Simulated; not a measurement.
Trial structure: CH6F2Si2 (intended: SMILES F[SiH](F)C[SiH3]), all coordinates scaled by 1.20.

```xyz
11

F      2.5022     0.2160    -1.3975
Si     1.6219     0.8470     0.3122
F      0.9122     2.7250     0.0557
C     -0.0619    -0.5323     0.8512
Si    -1.5902    -0.5510    -0.7886
H      2.8113     0.8461     1.6152
H     -0.6307    -0.1147     1.9799
H      0.4140    -1.7632     1.0251
H     -2.9061    -1.6403    -0.3476
H     -2.2295     1.0775    -1.0193
H     -0.8431    -1.1101    -2.2863
```
Charge 0, spin multiplicity 1.

Q: Describe the outcome of relaxing it with PBE0/def2-TZVP, restricted.

A: After 9 energy evaluations the energy has fallen by 8.43 eV and the intended bonds are there. Against the start: Newly counted as bonds: F1–Si2 (2.02 → 1.59 Å), Si2–F3 (2.02 → 1.59 Å), Si2–H6 (1.76 → 1.48 Å), C4–H7 (1.33 → 1.10 Å), C4–H8 (1.33 → 1.10 Å), Si5–H9 (1.76 → 1.49 Å), Si5–H10 (1.76 → 1.48 Å), Si5–H11 (1.76 → 1.48 Å). The end point (Cs): minimum.

Final geometry:
```xyz
11

F      2.1137     0.2556    -1.0378
Si     1.3918     0.7047     0.3061
F      0.8842     2.1956     0.0859
C     -0.0400    -0.3983     0.6438
Si    -1.3785    -0.4815    -0.6770
H      2.4151     0.7372     1.3697
H     -0.5012    -0.0756     1.5847
H      0.3451    -1.4110     0.8112
H     -2.4499    -1.4144    -0.2386
H     -1.9722     0.8623    -0.8921
H     -0.8081    -0.9746    -1.9560
```

Bonds are judged by distance (1.2 times the sum of covalent radii, 1.32 for bridging hydrogen, 1.5 where pieces are held stiffly; atoms across a flat four-ring of two O, N, S or halogen bridges, and doubly bridged s-block atoms, are not joined).
